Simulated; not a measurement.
A set of 12 reactions (ligand exchange), with CCSD(T)/CBS values in kJ/mol:

```csv
reaction,ΔE
`CC[SiH](O)F` + CH₃OH → `CO[SiH](O)F` + `CC`,-122.8
`C[B](F)[AlH2]` + HI → `CB(F)I` + `[AlH3]`,-111.5
`C[CH2][GaH][CH3]` + `C[SeH]` → `[CH3][GaH][Se]C` + `CC`,-137.4
`FB[SiH2][SiH3]` + `CS[Si]O` → `CS[Si]O[SiH3]` + `FB[SiH3]`,-83.4
`FB[SiH2][SiH3]` + `[OH][SnH3]` → `[SiH3][SiH2][O][SnH3]` + `BF`,-122.2
`[SiH3]/N=C\S` + `[OH][GaH][Br]` → `[SiH3][O][GaH][Br]` + `N=CS`,-61.4
`C[SiH2]OCO` + NH₃ → `C[SiH2]N` + `OCO`,45.5
`[O]=[W](=[O])([OH])[OH]` + NH₃ → `[NH2][W](=[O])(=[O])[OH]` + H₂O,22.3
`OB(F)CF` + `CNC` → `CN(C)B(O)F` + `CF`,-97.7
`F[SiH2][AlH][Cl]` + `C#CO` → `C#CO[SiH2]F` + `[AlH2][Cl]`,-116.4
`[SiH3]N1CSC1` + `OC(F)F` → `FC(F)O[SiH3]` + `C1NCS1`,-35.4
`[SiH3][GeH2][SiH2][GeH2][SiH2][GeH3]` + `[SH][GeH3]` → `[GeH3][S][GeH3]` + `[SiH3][GeH2][SiH2][GeH2][SiH3]`,-24.2
```

Gas-phase electronic energies from the program, PBE0-D4/def2-TZVP geometries. CCSD(T)/CBS adds triple-zeta CCSD(T) − MP2 to the extrapolated MP2 energy (def2 sets, frozen cores). This one scheme is used for every species. DFT in def2-TZVPP. B3LYP here is the variant with VWN-RPA as its local correlation; programs differ in this. def2 core potentials past Kr. For Br, Ga, Ge, I, Se, Sn, W outer-core shells are correlated without core-valence functions, which leaves a few kJ/mol of doubt a bond. Scalar relativity is left out up to krypton. One conformer a species, not always the lowest.

Problem. Give the mean, mean absolute and largest difference (level minus CCSD(T)/CBS, kJ/mol) for: r2SCAN-D4, B3LYP-D4, ωB97X-V, B2PLYP, PBE, r2SCAN, PBE0, MP2/def2-TZVPP, SCS-MP2/def2-TZVPP, CCSD(T)/def2-TZVPP, HF/def2-QZVPP, MP2/def2-QZVPP, SCS-MP2/def2-QZVPP, MP2/CBS(def2). (An estimate is asked.)

Solution. The calculation gave: 
```csv
level,mean,mean absolute,largest
r2SCAN-D4,3.2,4.6,11.1
B3LYP-D4,1.4,3.0,5.9
ωB97X-V,2.4,2.8,7.8
B2PLYP,-1.0,3.0,7.4
PBE,11.9,13.3,31.4
r2SCAN,3.2,4.8,12.1
PBE0,7.4,8.9,20.8
MP2/def2-TZVPP,-3.8,4.8,-12.5
SCS-MP2/def2-TZVPP,-4.7,5.6,-13.0
CCSD(T)/def2-TZVPP,0.2,1.3,2.6
HF/def2-QZVPP,-11.7,13.5,-28.5
MP2/def2-QZVPP,-4.2,5.0,-14.0
SCS-MP2/def2-QZVPP,-5.0,5.6,-12.6
MP2/CBS(def2),-4.0,4.9,-15.0
```

The largest T1 diagnostic in the set is 0.023, for `[O]=[W](=[O])([OH])[OH]` (customary mark 0.02).

CCSD(T)/CBS is a level of theory with its own doubt, and the functionals carry their triple-zeta basis error, so these figures describe this set and don't rank the functionals.

Wall-clock times of runs on species here (2 to 20 atoms): PBE0-D4/def2-TZVPP single point (45 runs), 0.2 to 15 s each on 2 to 6 threads, plus one NVIDIA H100 GPU for 3 of the runs; wB97X-V/def2-TZVPP single point (45 runs), 0.5 to 36 s each on 2 to 6 threads, plus one NVIDIA H100 GPU for 3 of the runs; MP2/def2-QZVPP single point (30 runs), 4.8 to 58 s each on 2 to 6 threads, plus one NVIDIA H100 GPU for 3 of the runs; PBE0-D4/def2-TZVP vibrational analysis (37 runs), 0.8 s to 4.3 min each on 2 to 4 threads, plus one NVIDIA H100 GPU for one of the runs. They ran on various AMD EPYC, Arm Neoverse and Intel Xeon processors (where recorded). Some hosts and some GPUs were shared, so the times are rough. The program was a development build.
